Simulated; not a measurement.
A set of 12 reactions (hydrolysis), with CCSD(T)/CBS values in kJ/mol:

| reaction | ΔE |
| --- | --- |
| `COB(F)Cl` + H₂O → `COB(O)F` + HCl | -41.3 |
| `CO[SiH](F)S` + H₂O → `O[SiH](F)S` + CH₃OH | 0.6 |
| `CC1(Cl)C=C1` + H₂O → `CC1(O)C=C1` + HCl | 21.0 |
| `C[SiH](S)C=O` + H₂O → `O=C[SiH](O)S` + CH₄ | -100.4 |
| `COB(F)Cl` + H₂O → `COB(O)Cl` + H–F | 10.7 |
| `C=C[SiH2][AlH2]` + H₂O → `O[SiH2][AlH2]` + `C=C` | -73.6 |
| `C[SiH2][Al]([F])[Cl]` + H₂O → `[OH][Al]([F])[Cl]` + `C[SiH3]` | -122.5 |
| `[BH2][AlH][O][SiH2]C` + H₂O → `[BH2][AlH][OH]` + `C[SiH2]O` | 26.0 |
| `C[C@@]1(F)N[Si@@H]1N` + H₂O → `N[Si@@H]1N[C@@]1(O)F` + CH₄ | 19.5 |
| `CNCC=S` + H₂O → `OC=S` + `CNC` | 15.7 |
| `C=[N][Al]([OH])[SiH3]` + H₂O → `[OH][Al]([OH])[SiH3]` + `C=N` | -65.1 |
| `C[O][Al]([CH3])[F]` + H₂O → `C[O][Al]([OH])[F]` + CH₄ | -127.2 |

Calculated with an electronic-structure code (gas phase, PBE0-D4/def2-TZVP geometries, no zero-point term in ΔE). CBS: MP2 limit from def2 TZ/QZ plus the TZ coupled-cluster correction, frozen cores. This one scheme is used for every species. DFT in def2-TZVPP. One conformer a species, not always the lowest.

(1) Give the mean, mean absolute and largest difference (level minus CCSD(T)/CBS, kJ/mol) for: PBE-D4, ωB97X-V, ωB97M-V, B2PLYP, r2SCAN, PBE0, HF/def2-TZVPP, MP2/def2-TZVPP, CCSD(T)/def2-TZVPP, HF/def2-QZVPP, MP2/def2-QZVPP, SCS-MP2/def2-QZVPP, HF/CBS(def2), MP2/CBS(def2). (Estimate.)

The largest T1 diagnostic in the set is 0.018, for `OC=S` (customary mark 0.02).

CCSD(T)/CBS is a level of theory with its own doubt, and the functionals carry their triple-zeta basis error, so these figures describe this set and don't rank the functionals.

Answers

(1) Computed: 
| level | mean | mean absolute | largest |
| --- | --- | --- | --- |
| PBE-D4 | 0.6 | 8.9 | -24.4 |
| ωB97X-V | -4.5 | 4.9 | -15.3 |
| ωB97M-V | -4.1 | 4.7 | -12.8 |
| B2PLYP | -6.5 | 7.1 | -17.6 |
| r2SCAN | -5.6 | 6.6 | -25.6 |
| PBE0 | -2.1 | 6.5 | -21.5 |
| HF/def2-TZVPP | -11.9 | 13.3 | -23.7 |
| MP2/def2-TZVPP | -2.1 | 2.7 | -11.7 |
| CCSD(T)/def2-TZVPP | -3.0 | 3.0 | -6.3 |
| HF/def2-QZVPP | -11.7 | 13.4 | -24.3 |
| MP2/def2-QZVPP | -0.4 | 2.8 | -10.2 |
| SCS-MP2/def2-QZVPP | -2.9 | 3.3 | -13.0 |
| HF/CBS(def2) | -11.6 | 13.4 | -24.4 |
| MP2/CBS(def2) | 0.8 | 3.3 | 8.5 |

Wall-clock times of runs on species here (2 to 13 atoms): PBE-D4/def2-TZVPP single point (33 runs), 0.2 to 4.3 s each on 2 to 4 threads, plus one NVIDIA H100 GPU for one of the runs; B97M-V/def2-TZVPP single point (24 runs), 0.45 to 19 s each on 2 to 4 threads; MP2/def2-QZVPP single point (20 runs), 4.4 to 39 s each on 2 to 4 threads, plus one NVIDIA H100 GPU for one of the runs; PBE0-D4/def2-TZVP vibrational analysis (24 runs), 0.8 s to 4 min each on 2 to 4 threads. They ran on various AMD EPYC, Arm Neoverse and Intel Xeon processors (where recorded). Some hosts and some GPUs were shared, so the times are rough. The program was a development build.
